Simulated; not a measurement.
Species: At2+. Configuration: [Hg] 6p2.5 5f0.5 (fractional occupations, a model configuration).

All-electron calculation, Dirac Kohn-Sham, HCTH/407, spin-unpolarised, spherical densities, finite nucleus; open shells fill j = l - 1/2 first; Fermi nuclear charge, rms radius 5.5391 fm. Program: a radial shooting solver on a logarithmic mesh with Libxc functionals.

Energy parts (eV):
part                       energy
total                  -623978.94
kinetic                 735486.38
electron-nucleus      -1584859.66
Hartree                 237037.29
exchange-correlation    -11642.95

Orbitals (lengths in bohr, moments of r in powers of bohr):
| orbital | occ. | eigenvalue (eV) | <r^4> |
|---|---|---|---|
| 1s1/2 | 2 | -95669.88 | 2.961e-07 |
| 2s1/2 | 2 | -17359.31 | 0.00004171 |
| 2p1/2 | 2 | -16708.87 | 0.00002433 |
| 2p3/2 | 4 | -14109.62 | 0.00004098 |
| 3s1/2 | 2 | -4253.391 | 0.001496 |
| 3p1/2 | 2 | -3955.960 | 0.001285 |
| 3p3/2 | 4 | -3369.644 | 0.001883 |
| 3d3/2 | 4 | -2881.184 | 0.001218 |
| 3d5/2 | 6 | -2757.641 | 0.001364 |
| 4s1/2 | 2 | -1018.420 | 0.03191 |
| 4p1/2 | 2 | -887.3441 | 0.03320 |
| 4p3/2 | 4 | -740.6193 | 0.04758 |
| 4d3/2 | 4 | -526.9775 | 0.05302 |
| 4d5/2 | 6 | -499.5482 | 0.05887 |
| 4f5/2 | 6 | -220.5622 | 0.07771 |
| 4f7/2 | 8 | -214.0138 | 0.08207 |
| 5s1/2 | 2 | -207.0346 | 0.6885 |
| 5p1/2 | 2 | -159.9927 | 0.8874 |
| 5p3/2 | 4 | -129.9465 | 1.315 |
| 5d3/2 | 4 | -62.6894 | 2.982 |
| 5d5/2 | 6 | -58.6960 | 3.404 |
| 6s1/2 | 2 | -38.2771 | 22.48 |
| 6p1/2 | 2 | -26.8545 | 41.67 |
| 6p3/2 | 0.5 | -22.9467 | 64.82 |
| 7s1/2 | 0 | -12.2627 | 663.9 |
| 6d3/2 | 0 | -11.1338 | 389.0 |
| 6d5/2 | 0 | -10.8668 | 430.3 |
| 5f5/2 | 0.5 | -6.6232 | 967.8 |
| 5f7/2 | 0 | -6.5842 | 1006 |

The highest occupied level is 5f5/2 at -6.623 eV. The configuration is held as typed, so some empty levels lie below it. The density falls to 0.001 e/bohr^3 at r = 4.10 bohr. The electron density at the nucleus is 3.5e+06 e/bohr^3. Summed over all electrons, <r^2> = 60.82 bohr^2, which gives a Langevin (diamagnetic) susceptibility term of -48.2 x 10^-6 cm^3/mol.

The calculation behind this took 0.23 s of wall time on one thread (processor not recorded).
